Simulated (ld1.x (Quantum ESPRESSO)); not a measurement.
Logarithmic derivatives: Ac (Z = 89), PAW

Ac (Z = 89), PAW, made with ld1.x (Quantum ESPRESSO) 7.5 (PBE, fully relativistic). Core [Xe] 4f14 5d10, reference 6s2 6p6 6d1 7s2 7p0. Waves: 6s (bound): rcut 2.65, rcutus 3.00 bohr; 7s (bound): rcut 2.65, rcutus 3.00 bohr; 6p (bound): rcut 2.90, rcutus 3.05 bohr; 7p (bound, empty): rcut 2.90, rcutus 3.05 bohr; 6d (bound): rcut 2.45, rcutus 2.85 bohr; 6d channel at 0.6 Ry: rcut 2.45, rcutus 2.85 bohr; 5f channel at 0.15 Ry: rcut 2.10, rcutus 2.65 bohr; 5f channel at 1 Ry: rcut 2.10, rcutus 2.65 bohr. Local part: all-electron potential smoothed inside 2.45 bohr (lloc = -1). Core correction: Bessel-smoothed model core, default radius (core density twice the valence density). Augmentation charge: PSQ, inside the norm-conserving radii.

Open shells are filled in proportion to 2j + 1 (rel_dist='average').

The phase is arctan(r·u′/u) with u = r·R(r), unwrapped; energies in Ry, scanned from -5 to 5 Ry. A pole is an energy at which the radial function vanishes at the test radius. The pseudo phase is shifted by a multiple of π to meet the all-electron one at the reference energy, and phase errors are pseudo minus all-electron; the curves can meet again beyond the range given. Levels narrower than the energy grid can be missing from the lists of poles.

```json
{"channel": "s", "radius (bohr)": "3.30", "reference energy (Ry)": "-0.29", "poles, all-electron": "-2.91, 2.08", "poles, pseudo": "-2.91, 2.11", "unbroken range about the reference energy with phases within 0.05 rad": "below 4.5", "phase error 1 Ry above the reference energy (rad)": "+0.001"}
{"channel": "p1/2", "radius (bohr)": "3.30", "reference energy (Ry)": "-0.11", "poles, all-electron": "-1.72, 3.04", "poles, pseudo": "-1.72, 2.88", "unbroken range about the reference energy with phases within 0.05 rad": "the whole range", "phase error 1 Ry above the reference energy (rad)": "-0.034"}
{"channel": "p3/2", "radius (bohr)": "3.30", "reference energy (Ry)": "-0.08", "poles, all-electron": "-1.11, 3.79", "poles, pseudo": "-1.10, 3.88", "unbroken range about the reference energy with phases within 0.05 rad": "the whole range", "phase error 1 Ry above the reference energy (rad)": "+0.004"}
{"channel": "d3/2", "radius (bohr)": "3.30", "reference energy (Ry)": "-0.18", "poles, all-electron": "0.69", "poles, pseudo": "0.69", "unbroken range about the reference energy with phases within 0.05 rad": "below 2.6", "phase error 1 Ry above the reference energy (rad)": "-0.000"}
{"channel": "d5/2", "radius (bohr)": "3.30", "reference energy (Ry)": "-0.15", "poles, all-electron": "0.80", "poles, pseudo": "0.80", "unbroken range about the reference energy with phases within 0.05 rad": "below 2.7", "phase error 1 Ry above the reference energy (rad)": "-0.000"}
{"channel": "f5/2", "radius (bohr)": "3.30", "reference energy (Ry)": "0.15", "poles, all-electron": "0.16, 3.50", "poles, pseudo": "0.16, 3.33", "unbroken range about the reference energy with phases within 0.05 rad": "below 4.2", "phase error 1 Ry above the reference energy (rad)": "-0.000"}
{"channel": "f7/2", "radius (bohr)": "3.30", "reference energy (Ry)": "0.15", "poles, all-electron": "0.21, 3.55", "poles, pseudo": "0.21, 3.39", "unbroken range about the reference energy with phases within 0.05 rad": "below 4.3", "phase error 1 Ry above the reference energy (rad)": "-0.000"}
```

The ghost test of this file was not conclusive.

Phases in the p1/2 channel:

| E (Ry) | all-electron | pseudo |
| --- | --- | --- |
| -5.00 | 1.422 | 1.416 |
| -4.74 | 1.417 | 1.412 |
| -4.48 | 1.411 | 1.407 |
| -4.22 | 1.405 | 1.401 |
| -3.96 | 1.397 | 1.394 |
| -3.70 | 1.389 | 1.385 |
| -3.44 | 1.378 | 1.375 |
| -3.18 | 1.365 | 1.362 |
| -2.92 | 1.346 | 1.344 |
| -2.66 | 1.319 | 1.317 |
| -2.40 | 1.270 | 1.267 |
| -2.14 | 1.116 | 1.112 |
| -1.88 | -1.098 | -1.098 |
| -1.62 | -1.641 | -1.642 |
| -1.36 | -1.730 | -1.731 |
| -1.10 | -1.780 | -1.781 |
| -0.84 | -1.826 | -1.827 |
| -0.58 | -1.877 | -1.878 |
| -0.32 | -1.946 | -1.946 |
| -0.06 | -2.049 | -2.049 |
| 0.20 | -2.229 | -2.231 |
| 0.46 | -2.602 | -2.611 |
| 0.72 | -3.319 | -3.350 |
| 0.98 | -3.965 | -3.996 |
| 1.24 | -4.279 | -4.302 |
| 1.50 | -4.435 | -4.454 |
| 1.76 | -4.526 | -4.543 |
| 2.02 | -4.586 | -4.601 |
| 2.28 | -4.629 | -4.644 |
| 2.54 | -4.663 | -4.677 |
| 2.80 | -4.690 | -4.705 |
| 3.06 | -4.714 | -4.729 |
| 3.32 | -4.735 | -4.751 |
| 3.58 | -4.756 | -4.773 |
| 3.84 | -4.776 | -4.795 |
| 4.10 | -4.798 | -4.818 |
| 4.36 | -4.822 | -4.843 |
| 4.62 | -4.849 | -4.874 |
| 4.88 | -4.884 | -4.911 |

The run behind this needed 7 s on one thread (processor not recorded).
